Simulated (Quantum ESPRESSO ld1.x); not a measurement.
All-electron atom: Th3+ in [Rn] 5f1.

Method: Dirac Kohn-Sham, revPBE, spin-unpolarised, spherical densities, point nucleus; open shells fill j = l - 1/2 first; computed with ld1.x of Quantum ESPRESSO 7.5.

Energy parts (eV):
| part | energy |
|---|---|
| total | -722074 |
| kinetic | 875906 |
| electron-nucleus | -1854093 |
| Hartree | 268622 |
| exchange-correlation | -12509 |

Orbitals (lengths in bohr, moments of r in powers of bohr; <r^-3> diverges for s and p1/2):
| orbital | occ. | eigenvalue (eV) | <r^2> | <1/r> | <r> | <r^-3> |
|---|---|---|---|---|---|---|
| 1s1/2 | 2 | -109837 | 0.0002780 | 118.3 | 0.01408 | - |
| 2s1/2 | 2 | -20358.7 | 0.004112 | 29.76 | 0.05841 | - |
| 2p1/2 | 2 | -19612.0 | 0.002849 | 29.64 | 0.04745 | - |
| 2p3/2 | 4 | -16177.2 | 0.004017 | 22.21 | 0.05741 | 32620 |
| 3s1/2 | 2 | -5114.12 | 0.02660 | 10.84 | 0.1520 | - |
| 3p1/2 | 2 | -4776.27 | 0.02397 | 10.74 | 0.1430 | - |
| 3p3/2 | 4 | -3989.50 | 0.03013 | 8.775 | 0.1610 | 8013 |
| 3d3/2 | 4 | -3452.69 | 0.02268 | 8.678 | 0.1390 | 1422 |
| 3d5/2 | 6 | -3291.34 | 0.02432 | 8.274 | 0.1443 | 1108 |
| 4s1/2 | 2 | -1298.64 | 0.1241 | 4.639 | 0.3314 | - |
| 4p1/2 | 2 | -1147.71 | 0.1243 | 4.525 | 0.3303 | - |
| 4p3/2 | 4 | -944.973 | 0.1525 | 3.850 | 0.3663 | 2085 |
| 4d3/2 | 4 | -704.032 | 0.1530 | 3.667 | 0.3643 | 345.1 |
| 4d5/2 | 6 | -666.556 | 0.1621 | 3.526 | 0.3752 | 261.9 |
| 4f5/2 | 6 | -350.538 | 0.1589 | 3.248 | 0.3677 | 63.46 |
| 4f7/2 | 8 | -340.985 | 0.1635 | 3.195 | 0.3732 | 59.56 |
| 5s1/2 | 2 | -299.370 | 0.5452 | 2.036 | 0.6983 | - |
| 5p1/2 | 2 | -242.057 | 0.5975 | 1.922 | 0.7294 | - |
| 5p3/2 | 4 | -195.748 | 0.7344 | 1.675 | 0.8089 | 474.3 |
| 5d3/2 | 4 | -112.254 | 0.9554 | 1.448 | 0.9168 | 63.50 |
| 5d5/2 | 6 | -105.480 | 1.017 | 1.396 | 0.9457 | 47.55 |
| 5f5/2 | 1 | -22.7648 | 2.993 | 0.8450 | 1.569 | 4.471 |
| 5f7/2 | 0 | -22.1328 | 3.137 | 0.8252 | 1.605 | 4.092 |
| 6s1/2 | 2 | -64.7418 | 2.667 | 0.8565 | 1.547 | - |
| 6p1/2 | 2 | -48.4393 | 3.325 | 0.7596 | 1.724 | - |
| 6p3/2 | 4 | -40.7114 | 4.169 | 0.6655 | 1.931 | 77.53 |

The highest occupied level is 5f5/2 at -22.765 eV. For comparison, the ionisation energy in NIST's Atomic Spectra Database is 28.65 eV (measured). In exact Kohn-Sham theory the highest level is minus the ionisation energy, but local and semilocal functionals leave it too shallow, through self-interaction and a potential that decays too fast; potentials with the right tail come closer.

Beside tabulated values, note that spin-unpolarised runs miss the spin-polarisation part of the exchange energy of open shells.

Cost: the run behind this took 2.3 s (wall time) on one thread (processor not recorded).
